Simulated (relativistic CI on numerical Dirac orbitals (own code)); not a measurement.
# K⁴⁺ to Fr⁴⁺: a trend down a group

Calculated at this level of theory: Dirac-Coulomb-Breit CI, separate exchange-only KLI orbitals for each configuration, a model potential for QED, valence Slater integrals scaled by 0.85 (own radial code, finite nucleus).

Each species is treated in one configuration, given outside its closed core. Radial values are for the open shell of highest l, unscaled and averaged over j; ζ includes the Breit term. Labels give the leading LS character, summed over repeated terms.

| Ion | Configuration | Its lowest level | LS weight (%) | g_J | g√(J(J+1)) | ζ (cm⁻¹) | Next level | E (cm⁻¹) |
| --- | --- | --- | --- | --- | --- | --- | --- | --- |
| K⁴⁺ | 3p3 | 4S°_3/2 | 100 | 2.001 | 3.87 | 1773 | 2D°_3/2 | 24560 |
| Rb⁴⁺ | 4p3 | 4S°_3/2 | 97 | 1.979 | 3.83 | 5934 | 2D°_3/2 | 19643 |
| Cs⁴⁺ | 5p3 | 4S°_3/2 | 82 | 1.855 | 3.59 | 11130 | 2D°_3/2 | 16507 |
| Fr⁴⁺ | 6p3 | J = 3/2 (mixed) | 39 | 1.479 | 2.86 | 31850 | J = 3/2 (mixed) | 38930 |

ζ grows 18-fold down the group, which carries the coupling from LS towards jj.

Time and hardware: 4 timed runs behind this took 0.08 to 0.2 s of wall time each, on one thread (processor not recorded).
